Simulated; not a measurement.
`C=CB(S)Cl` + `C[SiH](F)S` → `C=CB(C)Cl` + `F[SiH](S)S`  (redistribution)

Isolated molecules relaxed with PBE0-D4/def2-TZVP; ΔE leaves out vibrations. CBS: MP2 limit from def2 TZ/QZ plus the TZ coupled-cluster correction, frozen cores. Functionals use def2-TZVPP. B3LYP here is the variant with VWN-RPA as its local correlation; programs differ in this. One conformer a species, not always the lowest.

```csv
level,ΔE (kJ/mol),difference from CCSD(T)/CBS
PBE-D4,21.3,3.2
r2SCAN-D4,20.4,2.3
PBE0-D4,19.1,1.0
B3LYP-D4,19.2,1.1
ωB97X-V,17.5,-0.6
ωB97M-V,17.1,-1.0
PBE,21.0,2.9
HF/def2-TZVPP,12.8,-5.3
MP2/def2-TZVPP,22.1,4.0
CCSD/def2-TZVPP,19.2,1.1
CCSD(T)/def2-TZVPP,21.1,3.0
HF/def2-QZVPP,12.2,-5.9
MP2/def2-QZVPP,20.2,2.1
HF/CBS(def2),12.1,-6.0
MP2/CBS(def2),19.1,1.0
CCSD/CBS(def2),16.2,-1.9
CCSD(T)/CBS,18.1,0
```

Largest T1 diagnostic among the species: 0.013.

In def2-TZVPP, CCSD(T) changes the Hartree–Fock value by +8.3 kJ/mol (the triples alone add +1.9 kJ/mol) and MP2 changes it by +9.4 kJ/mol.

CCSD(T)/CBS has its own doubt, a few kJ/mol and more with outer-core shells, so smaller differences from it don't rank the levels.

Wall-clock times of runs on species here (7 to 11 atoms): PBE-D4/def2-TZVPP single point (4 runs), 2 to 3 s each; PBE0-D4/def2-TZVP vibrational analysis (3 runs), 81 s to 2 min each. They ran on 2 to 4 threads of Arm Neoverse V1 or Arm Neoverse V2 (where recorded). Some hosts were shared, and the program was a development build.
